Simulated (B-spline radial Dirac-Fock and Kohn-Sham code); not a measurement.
## Rn⁵⁺: non-radiative channels of the M4 vacancy

System: Rn⁵⁺, configuration [Xe] 4f14 5d10 6s2 6p1.

Level of theory: independent-particle radiative and Coulomb Auger rates from relativistic LDA hole-state orbitals, with Dirac-Fock energies; a radial atomic solver. Kinetic energies are configuration averages from the vacuum level; the two-hole energies are estimated from single-hole states.

```
transition  kinetic energy (eV)  width (meV)  share (%)
   M4-N1N4               1246.7         95.0        3.4
   M4-N2N4               1394.4         85.2        3.0
   M4-N3N4               1548.3          168        6.0
   M4-N1N6               1580.7         48.6        1.7
   M4-N2N6               1725.8         33.5        1.2
   M4-N2N7               1731.0         17.1        0.6
   M4-N4N4               1780.7          155        5.5
   M4-N4N5               1809.6          306       10.9
   M4-N3O4               2081.6         18.7        0.7
   M4-N4N6               2118.3          184        6.5
   M4-N4N7               2122.1          219        7.8
   M4-N4O1               2141.5         20.0        0.7
   M4-N5N6               2144.9          212        7.6
   M4-N4O2               2196.9         18.3        0.7
   M4-N4O3               2230.8         34.6        1.2
   M4-N4O4               2314.4         42.1        1.5
   M4-N4O5               2318.9         47.9        1.7
   M4-N5O4               2343.3         34.1        1.2
   M4-N6N6               2451.1          206        7.4
   M4-N6N7               2457.0          595       21.2
   M4-N7N7               2464.7         12.4        0.4
   M4-N6O4               2649.3         22.3        0.8
   M4-N6O5               2654.0         31.7        1.1
   M4-N7O4               2655.9         22.3        0.8
```

The listed channels hold 94 % of the non-radiative rate. Summed by principal shells, of 2.81 eV in all: MNN 86.4 %, MNO 12.5 %, MOO 0.6 %, MNP 0.3 %.

Values without a named source are computed, but for edge energies of neutral atoms, which are taken from tables.
